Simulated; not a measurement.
Species: Am XXX. Configuration: [Kr] 4d10 4f14 5s2 5p4. Method: Dirac Kohn-Sham, exchange-only PBE, spin-unpolarised, spherical densities, finite nucleus; open shells fill j = l - 1/2 first; Fermi nuclear charge, rms radius 5.9048 fm; computed with a radial shooting solver on a logarithmic mesh with Libxc functionals.

Spin-orbit splittings of the eigenvalues, e(l+1/2) - e(l-1/2), with zeta = 2 splitting/(2l+1) and mean radii in bohr:

| shell | occ. | splitting (eV) | zeta (eV) | <r> j=l-1/2 | <r> j=l+1/2 |
|---|---|---|---|---|---|
| 2p | 6 | 4496 | 2997 | 0.04332 | 0.05396 |
| 3p | 6 | 1047 | 698.3 | 0.1312 | 0.1503 |
| 3d | 10 | 209.1 | 83.64 | 0.1293 | 0.1348 |
| 4p | 6 | 282.1 | 188.1 | 0.2993 | 0.3353 |
| 4d | 10 | 52.03 | 20.81 | 0.3294 | 0.3397 |
| 4f | 14 | 14.29 | 4.083 | 0.3221 | 0.3269 |
| 5p | 4 | 86.19 | 57.46 | 0.5998 | 0.6549 |
| 5d | 0 | 15.73 | 6.291 | 0.6824 | 0.6972 |

Time and hardware: the run behind this took 0.14 s on one thread (processor not recorded).
